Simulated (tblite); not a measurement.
Species: C₄H₁₀SSi₂.
Numbering: `[CH2:1]=[CH:2][Si:3]1([S:4][SiH3:5])[CH2:6][CH2:7]1` (hydrogens: H8, H9 on C1; H10 on C2; H11, H12, H13 on Si5; H14, H15 on C6; H16, H17 on C7)

Computed geometry: GFN2-xTB, gas phase.

Q: What internal coordinates does the optimisation give?

A: 
| bond | length (Å) | order |
| --- | --- | --- |
| C1=C2 | 1.324 | double |
| C2–Si3 | 1.864 | single |
| Si3–S4 | 2.158 | single |
| S4–Si5 | 2.144 | single |
| Si3–C6, Si3–C7 | 1.886 | single |
| C6–C7 | 1.542 | single |
| C1–H8 | 1.079 | single |
| C1–H9 | 1.077 | single |
| C2–H10 | 1.082 | single |
| Si5–H11, Si5–H12, Si5–H13 | 1.455 | single |
| C6–H14, C7–H17 | 1.081 | single |
| C6–H15, C7–H16 | 1.080 | single |

Bonds in one row agree within 0.01 Å and their mean is given. Orders are formal, as drawn. A selection of angles:
| angle | degrees |
| --- | --- |
| C2–C1–H8 | 122.3 |
| C2–C1–H9 | 121.3 |
| H8–C1–H9 | 116.5 |
| C1–C2–Si3 | 123.9 |
| C1–C2–H10 | 119.7 |
| Si3–C2–H10 | 116.4 |
| C2–Si3–S4 | 111.0 |
| C2–Si3–C6 | 121.2 |
| S4–Si3–C6 | 120.8 |
| C6–Si3–C7 | 48.3 |
| Si3–S4–Si5 | 104.8 |
| S4–Si5–H11 | 102.7 |
| S4–Si5–H12 | 108.8 |
| H11–Si5–H12 | 112.5 |
| H12–Si5–H13 | 111.1 |
| Si3–C6–C7 | 65.8 |
| Si3–C6–H14 | 121.0 |
| Si3–C6–H15 | 120.2 |
| C7–C6–H14 | 115.7 |
| C7–C6–H15 | 115.5 |
| H14–C6–H15 | 111.2 |

Dihedral angles: C1–C2–Si3–S4 0° (synperiplanar); C2–Si3–S4–Si5 169° (antiperiplanar); C2–Si3–C6–C7 -106° (anticlinal); C2–Si3–C7–C6 106° (anticlinal). The mirror-image conformer, all signs reversed, is as good.

Si3 (four-coordinate silicon) has angles from 48.3° to 121.5°. The 3 C–Si bonds span 1.864 Å (C2–Si3, drawn single) to 1.886 Å (Si3–C6, drawn single), a spread of 0.022 Å. S4 (sulfur bonded to 2 Si) is bent (angle 104.8°). The 3-membered ring Si3–C6–C7 has internal angles of 48.3° to 65.9°. The 2 C–C bonds span 1.324 Å (C1=C2, drawn double) to 1.542 Å (C6–C7, drawn single), a spread of 0.218 Å. Si5 (SiH3 silicon) is distorted tetrahedral (angles from 102.7° to 112.8°). Of the pairs four or more bonds apart, S4···H9 is among the closest relative to their van der Waals radii: 2.92 Å, 97 % of the sum of Bondi's values.

Point group: C1 (no symmetry element, even within 0.4 Å). Its GFN2-xTB frequencies are all real (lowest 19 cm⁻¹). The numbers are those of one conformer. 3 starts were optimised and ended at 0.00, 0.51 and 1.24 kcal/mol (GFN2-xTB); the lowest of these is shown.

Wall time of the runs with 17 atoms in the input: GFN2-xTB harmonic vibrations run, 0.66 s; GFN2-xTB geometry optimisation, 1.3 s. They ran on one thread of Intel Xeon 6975P-C. This isn't a like-for-like benchmark. The hosts were shared with other jobs.
